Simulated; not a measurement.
Program: an electronic-structure code. Geometries: PBE0-D4/def2-TZVP. ΔE: electronic, gas phase. CCSD(T)/CBS adds triple-zeta CCSD(T) − MP2 to the extrapolated MP2 energy (def2 sets, frozen cores). DFT in def2-TZVPP. B3LYP here is the variant with VWN-RPA as its local correlation; programs differ in this. Each species was taken in one conformer, which may not be the lowest.

Reaction (redistribution): `O=C[SiH2][SiH](O)Cl` + `[SiH3]OC1=CC1` → `O=C[SiH2]O[SiH3]` + `O[SiH](Cl)C1=CC1`

`O=C[SiH2][SiH](O)Cl`:

Z-matrix (Å, degrees):
```
Si
C 1 1.929
Si 1 2.339 2 106.8
H 1 1.487 2 109.6 3 117.8
H 1 1.483 2 109.3 3 -119.9
O 2 1.204 1 122.3 3 94.0
H 2 1.116 1 117.9 3 -83.9
O 3 1.639 1 105.3 2 53.0
Cl 3 2.063 1 109.8 2 172.5
H 3 1.484 1 114.2 2 -69.5
H 8 0.959 3 118.7 1 -178.2
```

`[SiH3]OC1=CC1`:

Z-matrix (Å, degrees):
```
Si
O 1 1.672
H 1 1.478 2 104.4
H 1 1.483 2 110.2 3 119.3
H 1 1.483 2 110.2 3 -119.3
C 2 1.324 1 121.2 3 -180.0
C 6 1.481 2 144.1 1 0.0
C 6 1.285 2 149.2 1 -180.0
H 7 1.093 6 120.2 2 -75.1
H 7 1.093 6 120.2 2 75.1
H 8 1.074 6 153.2 2 -0.0
```

`O=C[SiH2]O[SiH3]`:

Z-matrix (Å, degrees):
```
Si
C 1 1.920
O 1 1.620 2 107.1
H 1 1.486 2 108.9 3 120.4
H 1 1.486 2 108.8 3 -120.4
O 2 1.208 1 119.2 3 -0.1
H 2 1.116 1 121.5 3 180.0
Si 3 1.648 1 143.9 2 -0.5
H 8 1.485 3 106.2 1 -179.4
H 8 1.482 3 110.7 1 62.1
H 8 1.482 3 110.7 1 -61.0
```

`O[SiH](Cl)C1=CC1`:

```xyz
11

O     0.254    1.509   -2.037
Si    0.108   -0.005   -1.448
Cl   -1.678   -0.849   -2.025
C     0.129   -0.062    0.374
C     0.223    0.509    1.535
C    -0.009   -0.948    1.604
H    -0.405    2.159   -1.787
H     1.203   -0.790   -2.043
H     0.359    1.421    2.092
H     0.811   -1.615    1.866
H    -0.995   -1.328    1.870
```

Is it downhill or uphill in electronic energy at CCSD(T)/CBS, and by how much? (An estimate is asked.)

The calculation gave: Downhill: ΔE = -222.7 kJ/mol.

What do these levels give: PBE0-D4, B3LYP-D4, ωB97X-V, ωB97M-V, PBE, r2SCAN? (Estimate.)

Computed: PBE0-D4 -190.9, B3LYP-D4 -207.5, ωB97X-V -208.2, ωB97M-V -218.6, PBE -173.8, r2SCAN -203.8 kJ/mol.

Largest T1 diagnostic among the species: 0.014.

In def2-TZVPP, CCSD(T) changes the Hartree–Fock value by +19.2 kJ/mol (the triples alone add +4.1 kJ/mol) and MP2 changes it by +7.1 kJ/mol. From PBE to PBE0 (25 % exact exchange), in def2-TZVPP and without D4, ΔE moves by −15.7 kJ/mol.

Wall times of runs on species here (11 atoms): PBE0-D4/def2-TZVPP single point (4 runs), 3.3 to 7 s each; B3LYP-D4/def2-TZVPP single point (4 runs), 5.5 to 9.5 s each; B97M-V/def2-TZVPP single point (2 runs), 11 to 13 s each; wB97M-V/def2-TZVPP single point (4 runs), 11 to 17 s each; PBE0-D4/def2-TZVP vibrational analysis (2 runs), 3.5 to 4.4 min each; CCSD(T)/def2-TZVPP single point (4 runs), 2 to 5.7 min each. They ran on 4 threads of Arm Neoverse V1 or Arm Neoverse V2. The hosts were shared with other jobs. The program was a development build.
